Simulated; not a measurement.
Mc II, configuration [Rn] 5f14 6d(3/2: 4, 5/2: 5) 7s2 7p3 (not the ground configuration). Calculated with a radial shooting solver on a logarithmic mesh with Libxc functionals: Dirac Kohn-Sham, LDA (Slater exchange, Perdew-Wang correlation), spin-unpolarised, spherical densities, finite nucleus; open shells fill j = l - 1/2 first; Fermi nuclear charge, rms radius 6.1 fm (estimated from 0.836 A^(1/3) + 0.57 fm).

Spin-orbit splittings of the eigenvalues, e(l+1/2) - e(l-1/2), with zeta = 2 splitting/(2l+1) and mean radii in bohr:

| shell | occ. | splitting (eV) | zeta (eV) | <r> j=l-1/2 | <r> j=l+1/2 |
|---|---|---|---|---|---|
| 2p | 6 | 12630 | 8423 | 0.02929 | 0.04325 |
| 3p | 6 | 3069 | 2046 | 0.09360 | 0.1185 |
| 3d | 10 | 505.7 | 202.3 | 0.1008 | 0.1074 |
| 4p | 6 | 882.3 | 588.2 | 0.2133 | 0.2585 |
| 4d | 10 | 138.1 | 55.23 | 0.2495 | 0.2612 |
| 4f | 14 | 41.00 | 11.71 | 0.2401 | 0.2456 |
| 5p | 6 | 258.8 | 172.5 | 0.4350 | 0.5224 |
| 5d | 10 | 35.87 | 14.35 | 0.5488 | 0.5741 |
| 5f | 14 | 7.960 | 2.274 | 0.6499 | 0.6652 |
| 6p | 6 | ? | ? | 0.9128 | 1.132 |
| 6d | 9 | 5.152 | 2.061 | 1.398 | 1.493 |
| 7p | 3 | 6.490 | 4.326 | 2.360 | 3.137 |

Estimate the 6p splitting.

Answer. 58.03 eV (zeta = 38.69 eV).

Time and hardware: the run behind this needed 0.24 s on one thread (processor not recorded).
